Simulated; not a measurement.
Computed with an electronic-structure code on PBE0-D4/def2-TZVP structures; ΔE is electronic, products minus reactants. CCSD(T)/CBS is the MP2 limit (def2-TZVPP, def2-QZVPP) plus CCSD(T) − MP2 in def2-TZVPP, frozen cores. This one scheme is used for every species. Functionals use def2-TZVPP. B3LYP here is the variant with VWN-RPA as its local correlation; programs differ in this. Scalar relativity is left out up to krypton. Each species was taken in one conformer, which may not be the lowest.

Reaction (substitution at a C–Zn bond): `O[SiH2][CH2][ZnH]` + H₂S → `O[SiH2]CS` + `[ZnH2]`

`O[SiH2][CH2][ZnH]`:

Cartesian coordinates in Å:
```
O -0.054 -0.938 -1.230
Si 0.741 0.423 -0.659
C -0.026 0.664 0.990
Zn -1.322 -0.819 1.076
H 0.163 -1.289 -2.095
H 2.205 0.142 -0.625
H 0.513 1.546 -1.614
H 0.693 0.581 1.809
H -0.543 1.622 1.083
H -2.371 -1.933 1.267
```

H₂S:

Cartesian coordinates in Å:
```
S 0.420 -0.089 -0.447
H 0.130 -0.728 0.696
H -0.550 0.817 -0.249
```

`O[SiH2]CS`:

Cartesian coordinates in Å:
```
O 0.277 -1.433 1.289
Si -0.246 0.096 0.990
C 0.516 0.718 -0.607
S 0.133 -0.462 -1.936
H 0.277 -2.008 0.517
H 0.156 0.913 2.161
H -1.725 0.157 0.815
H 1.606 0.711 -0.526
H 0.211 1.728 -0.887
H -1.205 -0.420 -1.815
```

`[ZnH2]`:

```xyz
3

Zn    0.000    0.000    0.000
H    -0.181    0.435   -1.471
H     0.181   -0.435    1.471
```

```tsv
level	ΔE (eV)
r2SCAN-D4	0.66
B3LYP	0.62
SCS-MP2/def2-TZVPP	0.67
MP2/CBS(def2)	0.72
```

What does CCSD(T)/CBS give? (An estimate is asked.)

Computed: +0.69 eV. The listed levels differ from it by -0.03, -0.07, -0.02, 0.03 eV.

Largest T1 diagnostic among the species: 0.016.

In def2-TZVPP, CCSD(T) changes the Hartree–Fock value by +0.11 eV (the triples alone add +0.00 eV) and MP2 by +0.14 eV.

Wall times of runs on species here (3 to 10 atoms): PBE0-D4/def2-TZVPP single point (4 runs), 0.25 to 3.8 s each on 2 to 4 threads; CCSD(T)/def2-QZVPP single point, 8 s on 2 threads; PBE0-D4/def2-TZVP relaxation (4 runs), 0.6 to 37 s each on 2 to 4 threads; CCSD(T)/def2-TZVPP single point (2 runs), 0.3 to 94 s each on 2 threads. They ran on AMD EPYC 7B13 or Arm Neoverse V1 (where recorded). Some hosts were shared, so the times are rough. The program was a development build.
